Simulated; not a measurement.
Values are calculated unless marked as measured or tabulated.
Exchange energies: the exact (Fock) value of the Kohn-Sham orbitals and density-functional approximations, as 100 (|E| - |E exact|)/|E exact|, negative where the magnitude is too small. Species: Cd [Kr] 4d10 5s2; Zn [Ar] 3d10 4s2. Level of theory: non-relativistic Kohn-Sham, PBE, spin-polarised, spherical densities, point nucleus (a radial shooting solver on a logarithmic mesh with Libxc functionals). Every spin shell is full or empty, so the densities are truly spherical. Functionals are evaluated on that one density, not self-consistently.

functional,Cd,Zn
exact (hartree),-148.776,-69.4351
LDA,-4.89,-5.62
PBEsol,-2.26,-2.32
PW86,-0.13,+0.56
SOGGA,-2.27,-2.34
B86b,+0.04,+0.48
G96,+0.38,+0.67
EV93,-0.23,+0.57
APBE,+0.36,+0.88
revTPSS,-0.88,-0.40
MS2,-0.54,-0.03
Tao-Mo,-0.76,-0.23
TASK,-2.25,-2.42

Cost: of two timed runs behind this, the shorter needed 0.3 s of wall time and the longer 0.36 s, on one thread (processor not recorded).
